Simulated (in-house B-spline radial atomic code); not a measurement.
Successive ionisation energies of bohrium; each step leads to the configuration of the next row (after the last: [Kr] 4d3/2(4) 4d5/2(2)). Dirac energy differences include first-order Breit, QED and recoil terms. NIST's values go from ground level to ground level; the uncertainty of those that are theory runs from under 0.1 % in few-electron ions to several per cent in heavy many-electron ones. Computed with a B-spline radial code for spherical atoms: Dirac-Hartree-Fock, jj configuration that fills j = l - 1/2 first, finite nuclei.

For ions that NIST doesn't list, the configuration is carried over from the isoelectronic series.

A number in brackets counts the electrons of a j subshell.

```json
{"ion": "Bh47+", "configuration": "[Kr] 4d10 4f14", "ionisation energy (eV)": "2538.8", "tabulated value (eV)": "-", "tabulated kind": "-", "computed minus tabulated (eV)": "-", "highest orbital": "4f7/2", "largest mean radius (bohr)": "0.27963"}
{"ion": "Bh48+", "configuration": "[Kr] 4d10 4f5/2(6) 4f7/2(7)", "ionisation energy (eV)": "2622.8", "tabulated value (eV)": "-", "tabulated kind": "-", "computed minus tabulated (eV)": "-", "highest orbital": "4f7/2", "largest mean radius (bohr)": "0.2782"}
{"ion": "Bh49+", "configuration": "[Kr] 4d10 4f5/2(6) 4f7/2(6)", "ionisation energy (eV)": "2707.8", "tabulated value (eV)": "-", "tabulated kind": "-", "computed minus tabulated (eV)": "-", "highest orbital": "4f7/2", "largest mean radius (bohr)": "0.27677"}
{"ion": "Bh50+", "configuration": "[Kr] 4d10 4f5/2(6) 4f7/2(5)", "ionisation energy (eV)": "?", "tabulated value (eV)": "-", "tabulated kind": "-", "computed minus tabulated (eV)": "-", "highest orbital": "?", "largest mean radius (bohr)": "?"}
{"ion": "Bh51+", "configuration": "[Kr] 4d10 4f5/2(6) 4f7/2(4)", "ionisation energy (eV)": "2880.9", "tabulated value (eV)": "-", "tabulated kind": "-", "computed minus tabulated (eV)": "-", "highest orbital": "4f7/2", "largest mean radius (bohr)": "0.2743"}
{"ion": "Bh52+", "configuration": "[Kr] 4d10 4f5/2(6) 4f7/2(3)", "ionisation energy (eV)": "2968.9", "tabulated value (eV)": "-", "tabulated kind": "-", "computed minus tabulated (eV)": "-", "highest orbital": "4f7/2", "largest mean radius (bohr)": "0.27319"}
{"ion": "Bh53+", "configuration": "[Kr] 4d10 4f5/2(6) 4f7/2(2)", "ionisation energy (eV)": "3057.9", "tabulated value (eV)": "-", "tabulated kind": "-", "computed minus tabulated (eV)": "-", "highest orbital": "4f7/2", "largest mean radius (bohr)": "0.27209"}
{"ion": "Bh54+", "configuration": "[Kr] 4d10 4f5/2(6) 4f7/2(1)", "ionisation energy (eV)": "?", "tabulated value (eV)": "-", "tabulated kind": "-", "computed minus tabulated (eV)": "-", "highest orbital": "?", "largest mean radius (bohr)": "?"}
{"ion": "Bh55+", "configuration": "[Kr] 4d10 4f5/2(6)", "ionisation energy (eV)": "3282.3", "tabulated value (eV)": "-", "tabulated kind": "-", "computed minus tabulated (eV)": "-", "highest orbital": "4f5/2", "largest mean radius (bohr)": "0.26987"}
{"ion": "Bh56+", "configuration": "[Kr] 4d10 4f5/2(5)", "ionisation energy (eV)": "?", "tabulated value (eV)": "-", "tabulated kind": "-", "computed minus tabulated (eV)": "-", "highest orbital": "?", "largest mean radius (bohr)": "?"}
{"ion": "Bh57+", "configuration": "[Kr] 4d10 4f5/2(4)", "ionisation energy (eV)": "3469.1", "tabulated value (eV)": "-", "tabulated kind": "-", "computed minus tabulated (eV)": "-", "highest orbital": "4f5/2", "largest mean radius (bohr)": "0.26756"}
{"ion": "Bh58+", "configuration": "[Kr] 4d10 4f5/2(3)", "ionisation energy (eV)": "3564.0", "tabulated value (eV)": "-", "tabulated kind": "-", "computed minus tabulated (eV)": "-", "highest orbital": "4f5/2", "largest mean radius (bohr)": "0.2664"}
{"ion": "Bh59+", "configuration": "[Kr] 4d10 4f5/2(2)", "ionisation energy (eV)": "3659.9", "tabulated value (eV)": "-", "tabulated kind": "-", "computed minus tabulated (eV)": "-", "highest orbital": "4f5/2", "largest mean radius (bohr)": "0.26525"}
{"ion": "Bh60+", "configuration": "[Kr] 4d10 4f5/2(1)", "ionisation energy (eV)": "3756.9", "tabulated value (eV)": "-", "tabulated kind": "-", "computed minus tabulated (eV)": "-", "highest orbital": "4f5/2", "largest mean radius (bohr)": "0.26411"}
{"ion": "Bh61+", "configuration": "[Kr] 4d10", "ionisation energy (eV)": "4215.8", "tabulated value (eV)": "4216", "tabulated kind": "tabulated theory", "computed minus tabulated (eV)": "0", "highest orbital": "4d5/2", "largest mean radius (bohr)": "0.26297"}
{"ion": "Bh62+", "configuration": "[Kr] 4d3/2(4) 4d5/2(5)", "ionisation energy (eV)": "4304.2", "tabulated value (eV)": "4301", "tabulated kind": "tabulated theory", "computed minus tabulated (eV)": "3", "highest orbital": "4d5/2", "largest mean radius (bohr)": "0.26206"}
{"ion": "Bh63+", "configuration": "[Kr] 4d3/2(4) 4d5/2(4)", "ionisation energy (eV)": "4393.1", "tabulated value (eV)": "4390", "tabulated kind": "tabulated theory", "computed minus tabulated (eV)": "3", "highest orbital": "4d5/2", "largest mean radius (bohr)": "0.26117"}
{"ion": "Bh64+", "configuration": "[Kr] 4d3/2(4) 4d5/2(3)", "ionisation energy (eV)": "4482.6", "tabulated value (eV)": "4486", "tabulated kind": "tabulated theory", "computed minus tabulated (eV)": "-3", "highest orbital": "4d5/2", "largest mean radius (bohr)": "0.26027"}
```

**Question.** Fill in the row of Bh50+.

**Answer.** ionisation energy (eV): 2793.8; highest orbital: 4f7/2; largest mean radius (bohr): 0.27541.

**Question.** Fill in the row of Bh54+.

**Answer.** ionisation energy (eV): 3148.0; highest orbital: 4f7/2; largest mean radius (bohr): 0.27098.

**Question.** Fill in the row of Bh56+.

**Answer.** ionisation energy (eV): 3375.2; highest orbital: 4f5/2; largest mean radius (bohr): 0.26871.

Run times: 19 timed runs behind this took 0.35 to 1.4 s of wall time each (median 0.64 s), on one thread (processor not recorded).
